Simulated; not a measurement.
Values are calculated unless marked as measured or tabulated.
Cf4+, configuration [Rn] 5f8 (the NIST ground configuration).

Code: a radial shooting solver on a logarithmic mesh with Libxc functionals. Model: non-relativistic Kohn-Sham, LDA (Slater exchange, Perdew-Wang correlation), spin-unpolarised, spherical densities, point nucleus; relativity is left out, which matters for an element this heavy.

Energy parts (Ry):
part                        energy
total                  -59615.2459
kinetic                 59599.9674
electron-nucleus      -141159.7047
Hartree                 22885.5357
exchange-correlation     -941.0442

Orbitals (lengths in bohr, moments of r in powers of bohr):
orbital  occ.  eigenvalue (Ry)      <r^2>   <1/r>
1s          2        -8417.768  0.0003180   97.40
2s          2        -1481.788   0.004859   23.16
2p          6        -1437.198   0.003560   23.22
3s          2        -383.6428    0.02899   9.171
3p          6        -361.4490    0.02635   9.142
3d         10        -319.8452    0.01981   9.103
4s          2        -102.2933     0.1275   4.205
4p          6        -91.80959     0.1271   4.134
4d         10        -72.15912     0.1240   3.995
4f         14        -44.72294     0.1121   3.783
5s          2        -24.91235     0.5181   2.001
5p          6        -20.66977     0.5582   1.914
5d         10        -13.14099     0.6724   1.720
6s          2         -5.82705      2.457  0.8698
6p          6         -4.57139      2.981  0.7846
5f          8         -4.25937      1.206   1.290

The highest occupied level is 5f at -57.952 eV. Virial ratio -V/T = 2.00026.

The run behind this needed 0.14 s on one thread (processor not recorded).
